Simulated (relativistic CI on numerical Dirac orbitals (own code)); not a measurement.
**Electric-dipole lines of Ds106+**

Computed by Dirac-Coulomb-Breit CI, separate exchange-only KLI orbitals for each configuration, a model potential for QED, unscaled Slater integrals (own radial code, finite nucleus).

CI space (outside the closed core 1s2): 2s2, 2s 2p, 2p2, 2p 3s, 2p 3p, 2s 3s, 2s 3p, 2s 3d, 2s 4s, 2s 4p, 2s 4d, 2s 4f, 3s2, 3s 3p, 3p2. Levels of other configurations are missing.

| λ vac (Å) | Lower | Upper | A (s⁻¹) | gf | Branching (%) |
| --- | --- | --- | --- | --- | --- |
| 0.3755 | 2s 2p 3P°_0 [2] | 2s 3d 3D_1 [21] | 6.21e+15 | 3.94e-01 | 58.8 |
| 0.3759 | 2s 2p 3P°_1 [3] | 2s 3d 3D_2 [22] | 9.49e+15 | 1.01e+00 | 85.3 |
| 0.5335 | 2s 2p 3P°_2 [5] | 2s 3d 3D_3 [25] | 8.41e+15 | 2.51e+00 | 99.9 |
| 0.5367 | 2s 2p 1P°_1 [6] | 2s 3d 1D_2 [26] | 7.55e+15 | 1.63e+00 | 87.8 |
| 1.1320 | 2s 2p 3P°_2 [5] | 2p2 3P_2 [9] | 7.62e+14 | 7.32e-01 | 50.8 |
| 1.1373 | 2s2 1S_0 [1] | 2s 2p 1P°_1 [6] | 9.90e+14 | 5.76e-01 | 98.1 |
| 1.1409 | 2s 2p 3P°_1 [3] | 2p2 1D_2 [8] | 7.39e+14 | 7.21e-01 | 100.0 |
| 1.1492 | 2s 2p 1P°_1 [6] | 2p2 3P_2 [9] | 7.28e+14 | 7.21e-01 | 48.5 |
| 1.4817 | 2s 3p 3P°_2 [19] | 2s 4d 3D_3 [39] | 8.97e+14 | 2.07e+00 | 24.2 |
| 1.4826 | 2s 3p 1P°_1 [20] | 2s 4d 1D_2 [40] | 8.09e+14 | 1.33e+00 | 21.2 |
| 1.4881 | 2s 3d 3D_1 [21] | 2s 4f 3F°_2 [42] | 1.64e+15 | 2.71e+00 | 80.2 |
| 1.4886 | 2s 3d 3D_2 [22] | 2s 4f 3F°_3 [41] | 1.81e+15 | 4.21e+00 | 88.8 |
| 1.5883 | 2s 3d 3D_3 [25] | 2s 4f 3F°_4 [43] | 1.80e+15 | 6.12e+00 | 95.1 |
| 1.5929 | 2s 3d 1D_2 [26] | 2s 4f 1F°_3 [44] | 1.70e+15 | 4.54e+00 | 90.4 |
| 3.8281 | 2s 3s 3S_1 [11] | 2s 3p 3P°_2 [19] | 1.24e+14 | 1.36e+00 | 73.8 |
| 3.8666 | 2p 3s 3P°_1 [16] | 2p 3p 3D_2 [23] | 1.16e+14 | 1.30e+00 | 8.6 |
| 3.8868 | 2p 3s 3P°_2 [31] | 2p 3p 3D_3 [45] | 1.19e+14 | 1.89e+00 | 5.0 |
| 3.9277 | 2s 3p 3P°_1 [13] | 2s 3d 3D_2 [22] | 7.99e+13 | 9.24e-01 | 0.7 |
| 9.3144 | 2s 4s 3S_1 [27] | 2s 4p 3P°_2 [35] | 2.98e+13 | 1.94e+00 | 12.0 |
| 9.5321 | 2s 4p 3P°_1 [29] | 2s 4d 3D_2 [38] | 2.46e+13 | 1.68e+00 | 0.5 |

Terms are leading LS components. Brackets give the number of a level in order of energy, since labels repeat. The list gives strong lines, with weight on those to low levels, without lines whose two gauges differ by over a factor of 2.5, among the lowest 48 of 58 levels, so that lines to higher ones, which can be the strongest, are missing. Levels whose partners in the same complex of configurations lie outside the list can be far off, and so can their lines. Rates are taken at the computed energies, electric ones in the length gauge.

At this charge energies of transitions that change n are usually good to better than 1 %, and those within a shell (Δn = 0) to a few per cent.

LS names give the leading component of a level, which can be under half, so a name can repeat, a term be missing and a line seem to break the LS rules.

Time and hardware: the calculation behind this took 0.45 s on one thread (processor not recorded).
